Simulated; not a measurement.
## Ligand exchange: C3H9AlO + Si3H8O3 → C3H9AlO2 + Si3H8O2

Species: C3H9AlO `C[CH](C)[AlH][OH]`, singlet; Si3H8O3 `O[Si](O)([SiH3])O[SiH3]`, singlet; C3H9AlO2 `C[CH](C)[Al]([OH])[OH]`, singlet; Si3H8O2 `O[SiH]([SiH3])O[SiH3]`, singlet. The partners trade H for OH: Al–H and Si–OH bonds give way to Al–OH and Si–H.

Shapes, held fixed at every level: PBE0-D4/def2-TZVP. Flexible molecules stand in one conformer, not always the lowest. Programs: an electronic-structure code. Electronic energies: no zero-point or thermal term.

Q: Estimate ΔE of this reaction.

A: The highest level, CCSD(T)/CBS estimate, gives ΔE = -18.9 kJ/mol; the levels span -19.2 to -11.3. The column of differences is taken from that level and isn't an error. No measured value is set beside it here. The CBS estimate extrapolates MP2 from def2-TZVPP and def2-QZVPP and adds CCSD(T) − MP2 in the triple-zeta set, cores frozen.

| level | kind | ΔE (kJ/mol) | less CCSD(T)/CBS estimate |
| --- | --- | --- | --- |
| HF/def2-TZVPP | Hartree–Fock | -11.3 | +7.6 |
| PBE-D4/def2-TZVPP | GGA | -19.2 | -0.3 |
| r2SCAN-D4/def2-TZVPP | meta-GGA | -18.6 | +0.3 |
| B3LYP-D4/def2-TZVPP | global hybrid | -18.3 | +0.6 |
| PBE0-D4/def2-TZVPP | global hybrid | -16.3 | +2.6 |
| wB97X-V/def2-TZVPP | range-separated hybrid | -15.8 | +3.1 |
| CCSD(T)/def2-TZVPP | coupled cluster or CI | -18.2 | +0.7 |
| CCSD(T)/CBS estimate | coupled cluster or CI | -18.9 | 0.0 |

Timing: 26 of the runs behind this (inputs of 13 to 15 atoms) needed 1.9 s to 3.2 min of wall time each (median 12 s), on 2 to 4 threads of AMD EPYC 7B13 or AMD EPYC 7R13 (where recorded), plus one NVIDIA H100 GPU for 14 of the runs. Some hosts and some GPUs were shared, and the program was a development build.
